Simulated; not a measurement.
Reactions of C4H8S, SMILES `C=CCCS`.

Computed with an electronic-structure code on PBE0-D4/def2-TZVP structures; ΔE is electronic, products minus reactants. CCSD(T)/CBS is the MP2 limit (def2-TZVPP, def2-QZVPP) plus CCSD(T) − MP2 in def2-TZVPP, frozen cores. This one scheme is used for every species. Triplets are unrestricted, without spin–orbit coupling. One conformer a species, not always the lowest.

(1) Order these by ΔE at CCSD(T)/CBS, lowest first. (An estimate is asked.)
A. `C=CCCS` + `O[SiH3]` → `[SiH3]OCCS` + `C=C`
B. `C=CCCS` + HCl → `C=CCCl` + CH₃SH
C. `C=CCCS` → `CC1CCS1`
D. `C=CCCS` → `[CH2]` (triplet) + `C=CCS`

Largest T1 diagnostic: 0.011, for `[CH2]` (triplet).

## Answers

(1) C (-20.6 kJ/mol), B (+25.2 kJ/mol), A (+51.3 kJ/mol), D (+437.9 kJ/mol).

Wall times of runs on species here: MP2/def2-QZVPP single point (6 runs), 4.3 to 50 s each. They ran on 2 to 4 threads of Arm Neoverse N1 or Arm Neoverse V1 (where recorded). Some shared hosts; development build.
